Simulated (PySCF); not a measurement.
NICS in isomers of C10H9N.

Definitions: NICS(0) = −σiso at the ring centroid; NICS(1) = −σiso and NICS(1)zz = −σzz at ±1 Å along the ring normal z. Level: GIAO PBE0/pcSseg-1 (PySCF, non-relativistic, gas phase) on the GFN2-xTB geometries, one conformer each. Atom numbers follow the mapped SMILES.

Task: Order these rings by mean NICS(1)zz, lowest (most negative) first (ppm).
A. ring C2–C3–N4–C5–C10–C11 in `[CH3:1][c:2]1[cH:3][n:4][c:5]2[cH:6][cH:7][cH:8][cH:9][c:10]2[cH:11]1`
B. ring C3–C4–C5–C6–C7–C11 in `[CH2:1]=[N:2][c:3]1[cH:4][cH:5][cH:6][c:7]([C:8]#[C:9][CH3:10])[cH:11]1`
C. ring C6–C7–C8–C9–N10 in `[CH2:1]=[CH:2][c:3]1[cH:4][cH:5][c:6]2[cH:7][cH:8][cH:9][n:10]2[cH:11]1`

Result: C (-37.5), A (-28.3), B (-25.9).

```csv
SMILES,ring,NICS(0),NICS(1),NICS(1)zz,HOMA,rms pucker (Å),ring atoms with four or more neighbours
C=Cc1ccc2cccn2c1,5-membered ring with N; formal bonds all aromatic,-16.2,-14.0,-37.5,0.91,0.00,0
Cc1cnc2ccccc2c1,6-membered ring with N; formal bonds all aromatic,-8.0,-11.7,-28.3,0.87,0.00,0
C=Nc1cccc(C#CC)c1,6-membered carbocycle; formal bonds all aromatic,-8.5,-10.5,-25.9,0.99,0.01,0
```

NICS(0) gives another order. The isotropic NICS(1) gives the same order. HOMA uses Krygowski's 1993 parameters. NICS(1) and NICS(1)zz are means over the two faces.

Cost: 3 timed runs behind this (PBE0/pcSseg-1 NMR shielding; inputs of 20 atoms) needed 46 to 81 s of wall time each, on one thread (processor not recorded).
